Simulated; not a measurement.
All-electron atom: the praseodymium ion Pr2+ in [Xe] 4f3. Calculated with a radial shooting solver on a logarithmic mesh with Libxc functionals: Dirac Kohn-Sham, BLYP, spin-unpolarised, spherical densities, finite nucleus; open shells fill j = l - 1/2 first; Fermi nuclear charge, rms radius 4.8919 fm.

Radial electron density D(r) = 4 pi r^2 rho(r):

```
   r/bohr * D(r) (the largest magnitude, 102, reaches the edge; | marks zero)
 0.001782 |   *
 0.002058 |    *
 0.002396 |      *
 0.002767 |       *
 0.003195 |         *
  0.00372 |            *
 0.004296 |              *
 0.004961 |                 *
 0.005776 |                     *
  0.00667 |                         *
 0.007703 |                            *
 0.008968 |                                *
  0.01036 |                                    *
  0.01206 |                                       *
  0.01392 |                                         *
  0.01608 |                                          *
  0.01872 |                                          *
  0.02162 |                                        *
  0.02497 |                                       *
  0.02907 |                                     *
  0.03357 |                                     *
  0.03877 |                                      *
  0.04514 |                                         *
  0.05213 |                                              *
  0.06068 |                                                   *
  0.07008 |                                                      *
  0.08094 |                                                      *
  0.09422 |                                                  *
   0.1088 |                                             *
   0.1257 |                                         *
   0.1463 |                                        *
    0.169 |                                           *
   0.1967 |                                               *
   0.2272 |                                              *
   0.2623 |                                        *
   0.3054 |                              *
   0.3527 |                     *
   0.4073 |                 *
   0.4742 |                  *
   0.5477 |                    *
   0.6325 |                   *
   0.7363 |                *
   0.8504 |           *
     0.99 |       *
    1.143 |     *
     1.32 |    *
    1.537 |   *
    1.775 |  *
     2.05 | *
    2.387 |*
    2.756 |*
    3.183 *
    3.706 *
     4.28 *
    4.982 *
    5.754 *
    6.645 *
```

D(r) has 4 maxima, at r = 0.0169, 0.0741, 0.210, 0.579 bohr, and minima at 0.0328, 0.138, 0.424 bohr, inside which lie 2.03, 11.23, 29.11 electrons.

Cost: the calculation behind this took 0.22 s on one thread of Arm Neoverse N1. The host was shared with other jobs.
